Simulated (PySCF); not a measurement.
# Where the electron goes

Species: C6H6F2S.
Cartesian coordinates in Å at the GFN2-xTB level; atoms count from 1:
```xyz
15
C6H6F2S angstrom
F     -2.5721    0.4764    1.1120
C     -2.0305    0.5804   -0.1294
F     -2.6764   -0.3404   -0.8927
C     -0.5628    0.2977   -0.0937
C      0.4184    1.1010   -0.5334
C      1.6997    0.4795   -0.3362
S      3.1407    1.1264   -0.7323
C      1.4801   -0.8644    0.2982
C     -0.0392   -0.9899    0.4595
H     -2.2764    1.5777   -0.5240
H      0.3082    2.0754   -0.9746
H      1.8958   -1.6490   -0.3354
H      2.0055   -0.9174    1.2529
H     -0.3434   -1.1091    1.5019
H     -0.4519   -1.8364   -0.0947
```

Level of theory: TDDFT CAM-B3LYP/def2-SVPD, vertical, gas phase, core orbitals frozen in the response in PySCF.

Kohn–Sham orbitals with the atoms that hold most of them (Löwdin shares over 4%, at most four atoms; ? is withheld):

```tsv
orbital	ε (eV)	atoms
LUMO+2	1.16	C5 24%, S7 18%, C6 14%, C4 12%
LUMO+1	0.97	S7 17%, C9 10%, C2 10%, C5 9%
LUMO	?	S7 31%, C6 25%, C4 19%, C5 9%
HOMO	-7.87	?
HOMO-1	-8.78	?
HOMO-2	-11.34	C5 26%, C6 19%, C4 16%, S7 12%
HOMO-3	-11.69	C2 16%, F3 15%, C4 14%, F1 14%
```

**Question.** Which atoms hold the HOMO, and with what shares?

**Answer.** S7 (bonded to C) 76%; C6 (bonded to 2 C and S) 13%; C8 (bonded to 2 C and 2 H) 4%. By element: sulfur 76%, carbon 17% or more.

**Question.** Give the leading atoms of the HOMO-1.

**Answer.** S7 (bonded to C) 40%; C6 (bonded to 2 C and S) 17%; C4 (bonded to 3 C) 15%; C5 (bonded to 2 C and H) 13%. By element: carbon 45% or more, sulfur 40%.

**Question.** What is the LUMO energy, and the HOMO–LUMO gap?

**Answer.** ε(LUMO) = -1.75 eV; the gap is 6.11 eV (0.2246 hartree).

**Question.** The HOMO–LUMO gap is 6.11 eV. Where does the response calculation put the lowest singlet, and from which orbitals?

**Answer.** S1 is at 2.27 eV (f = 0.0001), 3.84 eV below the gap, made of HOMO→LUMO (97%). Without the coupling terms of the response equations the lowest excitation would equal the gap.

**Question.** Give energy, strength and leading configuration of S1, S2 and S6, and follow the Löwdin shares of the leading atoms from the occupied to the empty orbital.

**Answer.** 
- S1 (2.27 eV, f 0.0001), HOMO→LUMO (97%): S7 76% → 31%, C6 13% → 25%
- S2 (4.64 eV, f 0.513), HOMO-1→LUMO (96%): S7 40% → 31%, C6 17% → 25%
- S6 (6.54 eV, f 0.018), HOMO-2→LUMO (88%): C5 26% → 9%, C6 19% → 25%, S7 12% → 31%

Löwdin shares depend on the basis, the more so with diffuse functions.

Time: 71 s wall; peak memory 1.1 GiB. Hardware: Intel Xeon, one thread, no GPU, shared host.

One conformer stands for the species.
